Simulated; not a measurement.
Cd, 48 electrons, occupied as [Kr] 4d9.75 5s2 5p0.25 (fractional occupations, a model configuration). Calculated with a radial shooting solver on a logarithmic mesh with Libxc functionals: scalar-relativistic Kohn-Sham, LDA (Slater exchange, Perdew-Wang correlation), spin-polarised, spherical densities, finite nucleus; open shells are filled with parallel spins first (spin-orbit coupling, left out, can overturn this in heavy ions); Fermi nuclear charge, rms radius 4.6087 fm.

Normalised radial functions P(r) = r R(r), r in bohr:

r	4d down
0.00556	0.0002
0.00778	0.0005
0.01089	0.0013
0.01511	0.0031
0.02115	0.0077
0.02959	0.0183
0.04141	0.0414
0.05795	0.0880
0.08109	0.1713
0.1126	0.2920
0.1575	0.4272
0.2204	0.4864
0.3084	0.3435
0.4316	-0.0564
0.5992	-0.5619
0.8384	-0.9078
1.173	-0.8990
1.642	-0.6410
2.297	-0.3456
3.189	-0.1424
4.463	-0.0398
6.245	-0.0067
8.739	-0.0006
12.23	0.0000
16.98	0.0000
23.75	0.0000
33.24	0.0000

4d down: eigenvalue -13.204 eV, 1 radial node at r = 0.415 bohr, <r> = 1.28 bohr, 90 % of the charge inside 2.04 bohr.

Run time: the calculation behind this took 0.23 s of wall time on one thread of Arm Neoverse V2. The host was shared, so the time is rough.
